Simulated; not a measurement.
All-electron atom: Md2+ in [Rn] 5f13 (the NIST ground configuration). All-electron calculation, Dirac Kohn-Sham, BP86, spin-unpolarised, spherical densities, point nucleus; open shells fill j = l - 1/2 first. Program: a radial shooting solver on a logarithmic mesh with Libxc functionals.

Normalised radial functions P(r) = r R(r) (large component), r in bohr:

r            5d5/2    6s1/2
0.0004954   0.0000   0.0624
0.0006661   0.0000   0.0744
0.0008955   0.0000   0.0880
0.001194    0.0000   0.1026
0.001606    0.0001   0.1181
0.002159    0.0002   0.1331
0.002903    0.0005   0.1451
0.003903    0.0012   0.1507
0.005247    0.0026   0.1450
0.006998    0.0057   0.1227
0.009409    0.0124   0.0764
0.01265     0.0264   0.0037
0.01701     0.0542  -0.0891
0.02287     0.1057  -0.1787
0.03074     0.1929  -0.2205
0.041       0.3170  -0.1642
0.05513     0.4641   0.0129
0.07412     0.5567   0.2318
0.09965     0.4634   0.2991
0.134       0.0814   0.0581
0.1801     -0.4758  -0.3279
0.2402     -0.7809  -0.3783
0.323      -0.4213   0.1183
0.4343      0.5048   0.5938
0.5839      1.2614   0.2947
0.785       1.2744  -0.5659
1.047       0.7842  -1.0749
1.408       0.3034  -0.9189
1.893       0.0723  -0.4677
2.544       0.0096  -0.1443
3.421       0.0006  -0.0247
4.599       0.0000  -0.0020

5d5/2: eigenvalue -149.52 eV, 2 radial nodes at r = 0.140, 0.374 bohr, <r> = 0.742 bohr, 90 % of the charge inside 1.08 bohr. 6s1/2: eigenvalue -76.667 eV, 5 radial nodes at r = 0.0128, 0.0542, 0.140, 0.306, 0.650 bohr, <r> = 1.23 bohr, 90 % of the charge inside 1.75 bohr.

Run time: the calculation behind this took 0.23 s of wall time on one thread of Arm Neoverse V2. The host was shared, so the time is rough.
